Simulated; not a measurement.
Ideal-gas functions of `[F][SnH2][SH]` at 600 K and 1 bar, from a frequency run at PBE0-D4/def2-TZVP.

Molar mass 172.8 g/mol, point group C1 (symmetry number 1), electronic degeneracy 1, moments of inertia 55.817, 183.416, 227.288 u Å². Harmonic wavenumbers (cm⁻¹, unscaled): 136, 161, 370, 389, 525, 605, 645, 671, 730, 1972, 1993, 2714.

Use S(trans) = R[1.5 ln M + 2.5 ln T − 1.1517]; rotational temperatures θ = 24.2544 K / I; S(rot) = R[ln(√π/σ · √(T³/θAθBθC)) + 1.5]; for each mode x = 1.438777 ν̃/T, S = R[x/(eˣ − 1) − ln(1 − e⁻ˣ)] and H = RT x/(eˣ − 1); 1 cm⁻¹ = 0.0119627 kJ/mol; R = 8.31446 J/(mol·K).

Problem. By hand: the entropy, in J/(mol·K).

Solution. Translation 187.6. Rotation: θ = 0.4345, 0.1322, 0.1067 K, giving 118.2. Vibration, mode by mode: 17.67, 16.28, 9.58, 9.19, 6.93, 5.91, 5.47, 5.20, 4.65, 0.42, 0.41, 0.09, in all 81.8. Electronic 0.0. Sum 387.6 J/(mol·K).

Problem. By hand: H − E and G − E in kJ/mol, counted from the electronic energy.

Solution. Zero-point energy ½ × 10911 × 0.0119627 = 65.3; thermal vibration 25.5; translation, rotation and pV give 4 RT = 20.0. H − E = 110.8 kJ/mol, and G − E = 110.8 − 600 × 387.6/1000 = -121.8 kJ/mol.

Vibration gives 21 % of the entropy, 17.7 J/(mol·K) of it from the mode under 150 cm⁻¹: soft modes count most, and the harmonic formula is weakest for them. The sum counts one conformer and one mirror image; others add a mixing term.

Wall times of runs on this molecule (6 atoms): PBE0-D4/def2-TZVP relaxation, 18 s; PBE0-D4/def2-TZVP vibrational analysis, 50 s. They ran on 2 threads of AMD EPYC 7R13. The hosts were shared, so the times are rough. The program was a development build.
